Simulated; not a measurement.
# FGeH3Sn: structure from calculated spectroscopic constants

These gas-phase data were calculated for one isomer of FGeH3Sn at B3LYP-D3(BJ)/def2-SVP (harmonic, unscaled wavenumbers; equilibrium rotational constants with average atomic masses):

- rotational constants: 11.1, 1.136, 1.044 GHz
- all wavenumbers above 1500 cm⁻¹: 2064, 2047, 1679
- dipole moment: 2.85 D (PBE0/def2-TZVPD)

Candidates:

(1) `[F][GeH2][SnH]`, a singlet
(2) `[F][Sn][GeH3]`, a singlet

Task: Which structure fits?

Result: Candidate (1). The band at 1679 cm⁻¹ lies where the Sn–H stretch is expected; (2) has no mode between 1650 and 2000 cm⁻¹.

The same quantities for all candidates:

```tsv
	rotational constants (GHz)	wavenumbers above 1500 cm⁻¹	dipole (D)	E above the lowest, B3LYP-D3(BJ)/def2-SVP (kcal/mol)
(1)	11.1, 1.136, 1.044	2064, 2047, 1679	2.85	9.8
(2)	7.302, 1.33, 1.141	2086, 2084, 2068	2.98	0.0
```

Harmonic stretches to hydrogen usually lie a few per cent above observed fundamentals. Each candidate is one conformer. Atoms past krypton carry core potentials. Programs: an electronic-structure code.

Cost: 6 timed runs behind this (inputs of 6 atoms) needed 5.4 to 63 s of wall time each (median 18 s), on one thread of Intel Xeon 6975P-C (Granite Rapids). The hosts were shared, so the times are rough. The program was a development build.
